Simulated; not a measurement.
System: DABCO, C6H12N2 (charge 0, singlet). SMILES: C1CN2CCN1CC2
Coordinates optimised at B3LYP-D3(BJ)/def2-TZVP:
```xyz
20

C      0.6315     0.5526     1.3442
C      0.2206     1.5535     0.2212
N     -0.3373     0.8217    -0.9219
C     -1.5102     0.0611    -0.4757
C     -1.0994    -0.9398     0.6473
N      0.3373    -0.8217     0.9219
C      1.0842    -1.1141    -0.3069
C      0.6733    -0.1132    -1.4299
H      0.0879     0.7483     2.2708
H      1.6984     0.6197     1.5671
H      1.0776     2.1322    -0.1299
H     -0.5329     2.2608     0.5739
H     -2.2620     0.7699    -0.1223
H     -1.9281    -0.4593    -1.3401
H     -1.6412    -0.7425     1.5746
H     -1.3073    -1.9718     0.3569
H      2.1506    -1.0452    -0.0823
H      0.8740    -2.1459    -0.5963
H      0.2532    -0.6334    -2.2932
H      1.5298     0.4672    -1.7793
```

Quantity: vertical ionisation energy (to the doublet state of charge +1; each state is the SCF solution reached for its spin; the molecule has degenerate orbitals, so one determinant may break the symmetry; for the doublet the Hartree-Fock reference is unstable and T1 is 0.012), in eV. Correlated levels leave the core frozen; radicals and triplets are spin-unrestricted; no spin-orbit term is included. Non-relativistic. 

| level | program | vertical ionisation energy (eV) |
|---|---|---|
| HF/aug-cc-pVTZ | unnamed code | 6.88 |
| BHLYP/def2-TZVPD | unnamed code | 7.46 |
| CAM-B3LYP/def2-TZVPD | unnamed code | [?] |
| wB97M-V/def2-TZVPD | unnamed code | 7.51 |
| wB97X-V/def2-TZVPD | unnamed code | 7.49 |
| CCSD(T)/aug-cc-pVDZ | unnamed code | [?] |

Complete the blanks.


- CAM-B3LYP/def2-TZVPD, vertical ionisation energy (eV): 7.45
- CCSD(T)/aug-cc-pVDZ, vertical ionisation energy (eV): 7.31
